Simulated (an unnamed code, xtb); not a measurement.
# Ranking isomers of C4H7N3S

9 gas-phase structures of C4H7N3S, from a drawn sample of its isomers (lower ones may exist). Each was relaxed with GFN2-xTB; where two conformers were screened, the lower at r2SCAN-D4/def2-SVP is listed:

A. `CSc1cn(C)nn1`, a singlet
B. `CSc1cnnn1C`, a singlet
C. `CN(C)c1cnns1`, a singlet
D. `CSc1n[nH]nc1C`, a singlet
E. `CSc1cnn(C)n1`, a singlet
F. `CSc1nncn1C`, a singlet
G. `CSc1n[nH]cc1N`, a singlet
H. `CSCc1nc[nH]n1`, a singlet
I. `CNc1snnc1C`, a singlet

Q: Which do you expect lowest at r2SCAN-D4/def2-SVP, and how would the others follow?

A: Calculated order at r2SCAN-D4/def2-SVP: H (0.0), G (7.4), D (8.0), F (9.3), E (13.4), I (17.6), B (19.7), A (20.0), C (26.0) kcal/mol. Less than 1 kcal/mol parts G and D; B and A, so the order within those pairs means little.

Energies above the lowest of each column, in kcal/mol; the last columns are at B3LYP/def2-SVP geometries and were run for some of them only (a dash: not run or not comparable):

```json
{"structure": "H", "GFN2-xTB": "4.6", "HF/STO-3G": "2.6", "r2SCAN-D4/def2-SVP": "0.0", "B3LYP/def2-SVP": "0.0", "CCSD(T)/def2-SVP + ΔMP2/def2-TZVPP": "0.0"}
{"structure": "G", "GFN2-xTB": "14.7", "HF/STO-3G": "17.8", "r2SCAN-D4/def2-SVP": "7.4", "B3LYP/def2-SVP": "9.0", "CCSD(T)/def2-SVP + ΔMP2/def2-TZVPP": "10.2"}
{"structure": "D", "GFN2-xTB": "12.8", "HF/STO-3G": "4.3", "r2SCAN-D4/def2-SVP": "8.0", "B3LYP/def2-SVP": "10.2", "CCSD(T)/def2-SVP + ΔMP2/def2-TZVPP": "11.1"}
{"structure": "F", "GFN2-xTB": "0.0", "HF/STO-3G": "0.0", "r2SCAN-D4/def2-SVP": "9.3", "B3LYP/def2-SVP": "10.0", "CCSD(T)/def2-SVP + ΔMP2/def2-TZVPP": "9.4"}
{"structure": "E", "GFN2-xTB": "10.2", "HF/STO-3G": "6.9", "r2SCAN-D4/def2-SVP": "13.4", "B3LYP/def2-SVP": "14.4", "CCSD(T)/def2-SVP + ΔMP2/def2-TZVPP": "–"}
{"structure": "I", "GFN2-xTB": "11.1", "HF/STO-3G": "19.7", "r2SCAN-D4/def2-SVP": "17.6", "B3LYP/def2-SVP": "–", "CCSD(T)/def2-SVP + ΔMP2/def2-TZVPP": "–"}
{"structure": "B", "GFN2-xTB": "14.2", "HF/STO-3G": "9.9", "r2SCAN-D4/def2-SVP": "19.7", "B3LYP/def2-SVP": "–", "CCSD(T)/def2-SVP + ΔMP2/def2-TZVPP": "–"}
{"structure": "A", "GFN2-xTB": "14.7", "HF/STO-3G": "11.0", "r2SCAN-D4/def2-SVP": "20.0", "B3LYP/def2-SVP": "–", "CCSD(T)/def2-SVP + ΔMP2/def2-TZVPP": "–"}
{"structure": "C", "GFN2-xTB": "12.2", "HF/STO-3G": "25.0", "r2SCAN-D4/def2-SVP": "26.0", "B3LYP/def2-SVP": "–", "CCSD(T)/def2-SVP + ΔMP2/def2-TZVPP": "–"}
```

CCSD(T)/def2-SVP + ΔMP2/def2-TZVPP puts H lowest of those it was run on; GFN2-xTB picks F, HF/STO-3G picks F. CCSD(T)/def2-SVP + ΔMP2/def2-TZVPP orders those it was run on as H (0.0), F (9.4), G (10.2), D (11.1) kcal/mol. Less than 1 kcal/mol parts F and G; G and D, so the order within those pairs means little. Some further structures that were screened fall inside this span and aren't listed. Flexible structures stand in one conformer each, not always the lowest. Frequencies (GFN2-xTB) were run for D, F, G, H alone. ΔMP2 is the change of the MP2 energy from the smaller to the larger basis.

Over these structures GFN2-xTB departs from r2SCAN-D4/def2-SVP by 5.7 kcal/mol on average once a common shift is removed. The r2SCAN-D4/def2-SVP energy: about 1.9 s on a shared host (unnamed code, xtb 6.7.1).

Hardware used for the timed runs behind this: 4 threads of Intel Xeon Platinum 8259CL (Skylake/Cascade Lake). The machines were shared, and the unnamed code was a development build.
